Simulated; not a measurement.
Ac40+, configuration [Kr] 4d10 4f3. Method: non-relativistic Kohn-Sham, LDA (Slater exchange, Perdew-Wang correlation), spin-unpolarised, spherical densities, point nucleus; relativity is left out, which matters for an element this heavy; computed with a radial shooting solver on a logarithmic mesh with Libxc functionals. Some entries of the table are withheld. Estimate them.

| orbital | occ. | eigenvalue (hartree) | <r> (bohr) | r(max) (bohr) |
|---|---|---|---|---|
| 1s | 2 | -3502.768 | 0.01700 | 0.01129 |
| 2s | 2 | -652.3436 | 0.07125 | 0.06114 |
| 2p | 6 | (1) | 0.06010 | 0.04732 |
| 3s | 2 | -205.9791 | 0.1767 | 0.1652 |
| 3p | 6 | -196.4694 | 0.1676 | 0.1548 |
| 3d | 10 | -178.7305 | (2) | 0.1208 |
| 4s | 2 | -88.44128 | 0.3587 | 0.3498 |
| 4p | 6 | -84.09160 | (3) | 0.3452 |
| 4d | 10 | -76.14762 | 0.3450 | (4) |
| 4f | 3 | -65.84204 | 0.3174 | 0.2707 |

Answer. 
(1) 2p eigenvalue (hartree): -632.4640
(2) 3d <r> (bohr): 0.1455
(3) 4p <r> (bohr): 0.3554
(4) 4d r(max) (bohr): 0.3292

Run time: the run behind this took 0.11 s (wall time) on one thread (processor not recorded).
